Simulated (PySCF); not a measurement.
# Finite-field polarisability of N(2+) (nitrogen, charge +2)

[He] 2s2 2p1, 2P determinant. Calculation: PySCF 2.14, in aug-cc-pCVTZ-DK (7s6p4d2f, 59 functions); scalar relativity by spin-free X2C-1e. Frozen: 1s2. Energy changes in a uniform field (μhartree):

```json
{"axis": "x", "F (au)": "0.0084", "HF": "-99.093", "MP2": "-90.914", "CCSD": "-88.156", "CCSD(T)": "-88.092"}
{"axis": "x", "F (au)": "0.0168", "HF": "-396.345", "MP2": "-363.724", "CCSD": "-352.649", "CCSD(T)": "-352.393"}
{"axis": "y", "F (au)": "0.009", "HF": "-100.399", "MP2": "-94.891", "CCSD": "-91.287", "CCSD(T)": "-91.237"}
{"axis": "y", "F (au)": "0.018", "HF": "-401.561", "MP2": "-379.558", "CCSD": "-365.145", "CCSD(T)": "-364.946"}
```

By symmetry the remaining axis equals x.

Problem. Derive α along x at CCSD(T) from the two fields.

Solution. With ΔE = −αF²/2 − γF⁴/24, α = −(16 ΔE(F) − ΔE(2F))/(6F²) = 2.497 bohr³.

Problem. And the mean polarisability at each level?

Solution. The components xx, yy, zz at CCSD(T) are 2.497, 2.253, 2.497, the third axis being equal by symmetry to one of the two computed. Means: HF 2.699, MP2 2.499, CCSD 2.417, CCSD(T) 2.416 bohr³.
